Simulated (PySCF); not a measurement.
Screening by computed properties: pick the candidate that meets the target.

All species are isolated and taken at one optimised geometry, non-relativistic unless stated. Electronic properties by PySCF.

Dipoles, sizes and rotational constants follow the conformer. The torsions of the flexible species, by atom-mapped SMILES:
- `[CH3:1][O:2][Si@@H:3]([SiH3:4])[O:5][SiH3:6]`: C1–O2–Si3–Si4 176°, O2–Si3–O5–Si6 -62°
- `[CH3:1][SiH:2]([O:3][SiH3:4])[O:5][SiH3:6]`: C1–Si2–O3–Si4 -89°, C1–Si2–O5–Si6 95°
- `[CH3:1][B-:2]([CH3:3])([CH3:4])[N+:5]([CH3:6])([CH3:7])[CH3:8]`: C1–B2–N5–C6 168°
- `[CH2:1]=[P@@:2]1([C:3]([F:4])=[C:5]([F:6])[F:7])[CH2:8][C@H:9]1[CH3:10]`: C1–P2–C3–F4 98°

Problem. Wanted: electronic spatial extent ⟨r²⟩ about the centre of nuclear charge between 1160 bohr² and 1400 bohr² (PBE0/def2-SVPD) and HOMO energy below -7.7 eV (PBE0/def2-SVPD), at PBE0-D3(BJ)/def2-SVP geometries. Which candidate meets both?
A. `[CH3][Ge]([CH3])([SiH3])[SiH3]`
B. `C=[P@@]1(C(F)=C(F)F)C[C@H]1C`
C. `[SiH3]O[SiH](C)O[SiH3]`
D. `C[N+](C)(C)[B-](C)(C)C`
E. `CO[Si@@H]([SiH3])O[SiH3]`

Solution. C. Computed values:
```
                       species  electronic spatial extent ⟨r²⟩ about the centre of nuclear charge  HOMO energy
        C[N+](C)(C)[B-](C)(C)C                                                         1107 bohr²     -7.32 eV
[CH3][Ge]([CH3])([SiH3])[SiH3]                                                         1211 bohr²     -7.44 eV
        [SiH3]O[SiH](C)O[SiH3]                                                         1392 bohr²     -8.26 eV
      CO[Si@@H]([SiH3])O[SiH3]                                                         1416 bohr²     -7.91 eV
  C=[P@@]1(C(F)=C(F)F)C[C@H]1C                                                         1784 bohr²     -5.62 eV
```

Run times: 5 timed runs behind this (TDDFT PBE0/def2-SVPD; inputs of 16 to 26 atoms) took 63 s to 7.8 min of wall time each (median 4.6 min), on one thread of Arm Neoverse N1 or Arm Neoverse V1 (where recorded). Some hosts were shared, so the times are rough.
